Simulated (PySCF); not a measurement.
H$_{5}$O$_{4}$Si, charge +1, singlet, at a GFN2-xTB geometry.

Here is a job for PySCF.
```python
from pyscf import gto, scf, dft, solvent

mol = gto.Mole()
mol.atom = '''
    O     0.418740   -0.334219    1.575505
    Si    0.209308   -0.064383    0.028451
    O     0.069380   -1.250183   -1.021630
    O     0.881136    1.285613   -0.462660
    O    -1.571075    0.378977   -0.110937
    H     0.191441   -1.112023    2.082817
    H     0.762773   -1.733730   -1.464833
    H     1.576146    1.779287   -0.031398
    H    -1.823491    1.296245    0.067232
    H    -2.022620    0.030079   -0.894351
'''
mol.basis = '6-31g'
mol.charge = 1
mol.spin = 0
mol.verbose = 4
mol.build()

mf = dft.RKS(mol)
mf.xc = 'm062x'
mf = mf.PCM()
mf.with_solvent.method = 'SS(V)PE'
mf.with_solvent.eps = 1.8819
mf.kernel()
```

Task: Give the number of basis functions at the level M062X/6-31G, SS(V)PE(n-hexane) (PySCF).

Result: 59

Task: Predict the HOMO energy from M062X/6-31G, SS(V)PE(n-hexane).

Result: -14.41 eV

Task: What is the computed Mulliken (on the basis functions themselves) charges in atom order (M062X/6-31G, SS(V)PE(n-hexane))?

Result: O1 -0.80, Si2 1.65, O3 -0.82, O4 -0.81, O5 -0.77, H6 0.49, H7 0.49, H8 0.49, H9 0.53, H10 0.53

Task: Roughly what does it cost on one core?

Result: about 26 core-seconds (a rough figure).
